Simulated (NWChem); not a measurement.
## C3H7B (SMILES C=CBC): name the method

C3H7B has 11 atoms, charge 0, and is taken as a singlet. SMILES: `C=CBC`. The shape is that of a PBE0-D4/def2-TZVP optimisation. This is one conformer, not always the lowest.

```tsv
atom	x (Å)	y (Å)	z (Å)
C	-1.8112	0.3968	0.9701
C	-0.9428	-0.1247	0.0976
B	0.5568	0.2396	0.1486
C	1.5870	-0.3689	-0.8530
H	-2.8717	0.1584	0.9648
H	-1.4758	1.0927	1.7343
H	-1.3311	-0.8188	-0.6485
H	0.8945	1.0176	1.0018
H	1.2799	-0.1443	-1.8829
H	2.6181	-0.0407	-0.7222
H	1.5617	-1.4648	-0.7902
```

Orbital energies are those of the mean-field step.

A calculation with NWChem 7.3.0 gave:

```json
{
 "total energy": "-143.2693 Eh",
 "dipole moment": "0.74 D",
 "HOMO energy": "-9.17 eV",
 "LUMO energy": "-0.32 eV",
 "HOMO–LUMO gap": "8.85 eV",
 "largest force": "0.362 eV/Å"
}
```

Q: Which of these levels gave the numbers?
A. B3LYP/6-31G* (Cartesian functions)
B. HF/3-21G
C. MP2/6-31G* (spherical functions)
D. M06-2X/6-31G* (spherical functions)

A: D. The others give -142.7883 Eh (MP2/6-31G* (spherical functions)), -141.5541 Eh (HF/3-21G), -143.3602 Eh (B3LYP/6-31G* (Cartesian functions)).

Run times: 4 timed runs behind this (inputs of 11 atoms) needed 2.1 to 34 s of wall time each, on one thread of Intel Xeon at 2.3 GHz. Launch command of the longest: `nwchem c3h7b.nw > c3h7b.out`. The hosts were shared with other jobs, which can slow a run.
